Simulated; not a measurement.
Species: Bk27+. Configuration: [Xe] 4f14 5d2. All-electron calculation, non-relativistic Kohn-Sham, TPSS, spin-polarised, spherical densities, point nucleus; open shells are filled with parallel spins first (spin-orbit coupling, left out, can overturn this in heavy ions); meta-GGA in the generalised Kohn-Sham scheme; relativity is left out, which matters for an element this heavy. Program: a radial shooting solver on a logarithmic mesh with Libxc functionals.

Unscreened Slater integrals over Kohn-Sham orbitals (hartree). They are taken over the spin-up orbitals. Empty in this configuration: 6s.

integral,value
"F0(5d,5d)",1.3051
"F2(5d,5d)",0.69582
"F4(5d,5d)",0.48285
"F0(5d,5p)",1.3306
"F2(5d,5p)",0.71296
"G1(5d,5p)",0.90425
"G3(5d,5p)",0.58062
"F0(5d,5s)",1.3432
"G2(5d,5s)",0.70746
"F0(5d,4f)",1.6285
"F2(5d,4f)",0.48785
"F4(5d,4f)",0.24661
"G1(5d,4f)",0.13745
"G3(5d,4f)",0.14885
"G5(5d,4f)",0.12660
"F0(5d,6s)",0.96443
"G2(5d,6s)",0.11304
"F0(5p,5p)",1.3588
"F2(5p,5p)",0.73594
"F0(5p,5s)",1.3724
"G1(5p,5s)",0.95385
"F0(5p,4f)",1.6763
"F2(5p,4f)",0.52144
"G2(5p,4f)",0.14621
"G4(5p,4f)",0.14033
"F0(5p,6s)",0.97331
"G1(5p,6s)",0.095421
"F0(5s,5s)",1.3866
"F0(5s,4f)",1.7016
"G3(5s,4f)",0.14835
"F0(5s,6s)",0.97760
"G0(5s,6s)",0.068138
"F0(4f,4f)",2.9148
"F2(4f,4f)",1.5287
"F4(4f,4f)",0.99350
"F6(4f,4f)",0.72551
"F0(4f,6s)",1.0935
"G3(4f,6s)",0.049294
"F0(6s,6s)",0.82901

Derived for the open shells (J is the average intra-shell exchange parameter used in DFT+U). 5d: Racah B = F2/49 - 5 F4/441 = 0.008726 hartree, C = 35 F4/441 = 0.03832 hartree, C/B = 4.39, F4/F2 = 0.694, J = (F2 + F4)/14 = 0.08419 hartree.

Run time: the calculation behind this took 0.27 s of wall time on one thread (processor not recorded).
